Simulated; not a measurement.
Values are calculated unless marked as measured or tabulated.
Valence configurations of the bohrium ion Bh+ (all share [Rn]). Code: a radial shooting solver on a logarithmic mesh with Libxc functionals. Model: Dirac Kohn-Sham, PBEsol, spin-unpolarised, spherical densities, finite nucleus; open shells fill j = l - 1/2 first; Fermi nuclear charge, rms radius 5.97 fm (estimated from 0.836 A^(1/3) + 0.57 fm). Energies are relative to 5f14 6d4 7s2; eigenvalues in eV.

| valence | E (eV) | e(5f5/2) | e(5f7/2) | e(6d3/2) | e(6d5/2) | e(7p1/2) |
|---|---|---|---|---|---|---|
| 5f14 6d4 7s2 | 0.000 | -46.410 | -42.324 | -13.638 | - | - |
| 5f14 6d4 7s1.5 7p0.5 | 2.918 | -46.983 | -42.897 | -14.100 | - | -9.169 |
| 5f14 6d5 7s1 | 3.004 | -44.900 | -40.817 | -12.670 | -10.939 | - |
| 5f14 6d4.5 7s1 7p0.5 | 4.339 | -46.210 | -42.125 | -13.606 | -11.813 | -8.957 |
| 5f14 6d3 7s2 7p1 | 5.303 | -49.633 | -45.541 | -15.827 | - | -9.973 |
| 5f14 6d4 7s1 7p1 | 5.862 | -47.547 | -43.460 | -14.550 | - | -9.454 |
| 5f13.5 6d4.5 7s2 | 15.840 | -49.452 | -45.302 | -14.362 | -12.436 | - |
| 5f13.5 6d4.5 7s1 7p1 | 21.833 | -50.579 | -46.429 | -15.277 | -13.309 | -9.605 |
| 5f13 6d4 7s2 7p1 | 37.171 | -55.367 | -51.149 | -17.116 | - | -10.201 |
| 5f13 6d4.5 7s1.5 7p1 | 38.031 | -54.480 | -50.263 | -16.547 | -14.423 | -9.971 |

NIST lists [Rn] 5f14 6d4 7s2 as the ground configuration; this level of theory agrees among the configurations tried. The energies are those of spherical spin-averaged densities, not of single terms.

Run times: 10 timed runs behind this needed 0.28 to 0.29 s of wall time each (median 0.29 s), on one thread of Arm Neoverse N1. The hosts were shared with other jobs.
